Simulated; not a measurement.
Lr V, configuration [Rn] 5f12 6f1 (not the ground configuration). Calculated with a radial shooting solver on a logarithmic mesh with Libxc functionals: scalar-relativistic Kohn-Sham, exchange-only LDA, spin-polarised, spherical densities, point nucleus; open shells are filled with parallel spins first (spin-orbit coupling, left out, can overturn this in heavy ions).

Unscreened Slater integrals over Kohn-Sham orbitals (eV). They are taken over the spin-up orbitals. Empty in this configuration: 6d.

integral,value
"F0(6f,6f)",6.8971
"F2(6f,6f)",3.7933
"F4(6f,6f)",2.5532
"F6(6f,6f)",1.8977
"F0(6f,5f)",8.8219
"F2(6f,5f)",1.3677
"F4(6f,5f)",0.52528
"F6(6f,5f)",0.31324
"G0(6f,5f)",0.32959
"G2(6f,5f)",0.37352
"G4(6f,5f)",0.29402
"G6(6f,5f)",0.23181
"F0(6f,6p)",8.5702
"F2(6f,6p)",2.2392
"G2(6f,6p)",0.63582
"G4(6f,6p)",0.47058
"F0(6f,6s)",8.6971
"G3(6f,6s)",0.19413
"F0(6f,6d)",8.2693
"F2(6f,6d)",3.2508
"F4(6f,6d)",1.8509
"G1(6f,6d)",2.7421
"G3(6f,6d)",1.7361
"G5(6f,6d)",1.2498
"F0(5f,5f)",26.574
"F2(5f,5f)",13.371
"F4(5f,5f)",8.8115
"F6(5f,5f)",6.5028
"F0(5f,6p)",19.985
"F2(5f,6p)",8.4836
"G2(5f,6p)",4.8678
"G4(5f,6p)",3.7211
"F0(5f,6s)",23.251
"G3(5f,6s)",6.7923
"F0(5f,6d)",15.361
"F2(5f,6d)",4.9396
"F4(5f,6d)",2.5640
"G1(5f,6d)",2.1750
"G3(5f,6d)",1.8092
"G5(5f,6d)",1.4174
"F0(6p,6p)",17.342
"F2(6p,6p)",9.5393
"F0(6p,6s)",18.966
"G1(6p,6s)",11.509
"F0(6p,6d)",14.231
"F2(6p,6d)",7.0656
"G1(6p,6d)",7.8890
"G3(6p,6d)",4.9942
"F0(6s,6s)",21.441
"F0(6s,6d)",14.938
"G2(6s,6d)",3.8177
"F0(6d,6d)",12.525
"F2(6d,6d)",6.8056
"F4(6d,6d)",4.5992

Derived for the open shells (J is the average intra-shell exchange parameter used in DFT+U). 5f: F4/F2 = 0.659, F6/F2 = 0.486, J = (286 F2 + 195 F4 + 250 F6)/6435 = 1.114 eV. 6f: F4/F2 = 0.673, F6/F2 = 0.500, J = (286 F2 + 195 F4 + 250 F6)/6435 = 0.3197 eV.

The run behind this took 0.45 s (wall time) on one thread (processor not recorded).
